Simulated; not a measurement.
Compare A (`[CH2][SiH](C)O`•) with its isomer B (`[CH2][SiH2]OC`•).

Isolated molecules relaxed with PBE0-D4/def2-TZVP; ΔE leaves out vibrations. CCSD(T)/CBS is the MP2 limit (def2-TZVPP, def2-QZVPP) plus CCSD(T) − MP2 in def2-TZVPP, frozen cores. Functionals use def2-TZVPP. No spin–orbit coupling; open shells (•) take unrestricted orbitals. Each species was taken in one conformer, which may not be the lowest.

A:

```xyz
11

C    -0.361    0.309   -1.651
Si    0.397    0.463    0.023
C    -0.681   -0.397    1.278
O     1.947   -0.115    0.023
H    -1.388   -0.007   -1.813
H     0.175    0.569   -2.559
H     0.560    1.895    0.392
H    -1.675    0.060    1.306
H    -0.807   -1.457    1.041
H    -0.247   -0.321    2.278
H     2.079   -1.001   -0.318
```

B:

```xyz
11

C    -0.694   -1.448   -1.599
Si   -0.538   -0.608    0.018
O     0.579    0.585   -0.161
C     0.943    1.441    0.895
H    -0.129   -1.132   -2.470
H    -1.356   -2.293   -1.756
H    -1.843   -0.028    0.462
H    -0.112   -1.560    1.088
H     0.083    2.011    1.267
H     1.379    0.885    1.733
H     1.689    2.146    0.523
```

Q: Which is lower in electronic energy at CCSD(T)/CBS, and by how much? (An estimate is asked.)

A: the program gave: A, by 25.1 kcal/mol.

Q: Give E(B) − E(A) in kcal/mol with PBE-D4, HF/def2-TZVPP, BLYP-D4, CCSD(T)/def2-TZVPP, PBE0-D4, CCSD/def2-TZVPP, LDA (SPW92). (An estimate is asked.)

A: The calculation gave: PBE-D4 24.3, HF/def2-TZVPP 20.7, BLYP-D4 22.6, CCSD(T)/def2-TZVPP 24.3, PBE0-D4 24.6, CCSD/def2-TZVPP 24.0, LDA (SPW92) 24.6. None reverses the order clearly.

Q: Does the order hold for the free energy at 298.15 K (harmonic terms from PBE0-D4)? (An estimate is asked.)

A: the program gave: Yes: G(B) − G(A) = +23.8 kcal/mol, for one conformer each. Modes under 60 cm⁻¹, often nearly free rotors, make the harmonic entropy too high.

Largest T1 diagnostic: 0.011.

Leaving LDA and LC-ωPBE aside and taking each functional with its dispersion term where it has one, the values, not all of them listed here, spread over 2.5 kcal/mol, from BLYP-D4 to PBE-QIDH. At CCSD(T), def2-SVP lies −5.7 kcal/mol from the extrapolated value and def2-TZVPP −0.8 kcal/mol.

Wall-clock times of runs on species here (11 atoms): BLYP-D4/def2-TZVPP single point (2 runs), 1.4 to 3.1 s each; LC-wPBE/def2-TZVPP single point (2 runs), 1.7 to 3.9 s each; PBE0-D4/def2-TZVPP single point (2 runs), 1.9 to 4.2 s each; MP2/def2-QZVPP single point (2 runs), 12 to 28 s each; PBE0-D4/def2-TZVP relaxation (2 runs), 10 to 29 s each; CCSD(T)/def2-TZVPP single point (2 runs), 3.3 to 20 min each. They ran on 4 threads of Arm Neoverse V1 or Intel Xeon 6985P-C. The hosts were shared, and the program was a development build.
